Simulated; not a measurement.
Reactions of BFH5NSi (`N[SiH2]BF`).

Program: an electronic-structure code. Geometries: PBE0-D4/def2-TZVP. ΔE: electronic, gas phase. CCSD(T)/CBS is the MP2 limit (def2-TZVPP, def2-QZVPP) plus CCSD(T) − MP2 in def2-TZVPP, frozen cores. This one scheme is used for every species. def2 core potentials past Kr. For Br, Ga, I, Te outer-core shells are correlated without core-valence functions, which leaves a few kJ/mol of doubt a bond. Scalar relativity is left out up to krypton. Each species was taken in one conformer, which may not be the lowest. Close contacts that the SMILES don't draw, and that count in the energies: Al···I 2.94 Å in `C=C(I)[CH2][AlH2]`; H···Al 1.86 Å in `N[SiH2]B[CH2][AlH2]`.

| reaction | MP2/CBS(def2) (kJ/mol) |
| --- | --- |
| `N[SiH2]BF` + `N[SiH](Cl)Cl` → `N[SiH2][Si](N)(Cl)Cl` + `BF` | -34 |
| `N[SiH2]BF` + `BO` → `BOBF` + `N[SiH3]` | -162 |
| `N[SiH2]BF` + H₂ → `FB[SiH3]` + NH₃ | 25 |
| `N[SiH2]BF` + `[F][GaH][F]` → `B[SiH2]N` + `[F][Ga]([F])[F]` | 80 |
| `N[SiH2]BF` + NH₃ → `NB[SiH2]N` + H–F | -13 |
| `N[SiH2]BF` → `BF` + `N[SiH]` | 130 |
| `N[SiH2]BF` + HBr → `FBBr` + `N[SiH3]` | -129 |
| `N[SiH2]BF` + `C=C(N)CN` → `NC[SiH2]BF` + `C=C(N)N` | 81 |
| `N[SiH2]BF` + `FC(Cl)[TeH]` → `N[SiH](Cl)BF` + `FC[TeH]` | -191 |
| `N[SiH2]BF` + `C=C(I)[CH2][AlH2]` → `N[SiH2]B[CH2][AlH2]` + `C=C(F)I` | 144 |

Problem. Give the CCSD(T)/CBS values in the same order. (An estimate is asked.)

Solution. The calculation gave: -30, -156, 18, 83, -9, 122, -118, 78, -187, 133 kJ/mol.

Largest T1 diagnostic: 0.015, for `N[SiH]`.

Wall times of runs on species here (2 to 14 atoms): PBE0-D4/def2-TZVPP single point (27 runs), 0.05 to 7.5 s each on 2 to 4 threads, plus one NVIDIA H100 GPU for one of the runs; PBE0-D4/def2-TZVP vibrational analysis (24 runs), 0.15 s to 4.6 min each on 2 to 4 threads. They ran on various AMD EPYC, Arm Neoverse and Intel Xeon processors (where recorded). Some hosts and some GPUs were shared with other jobs. The program was a development build.
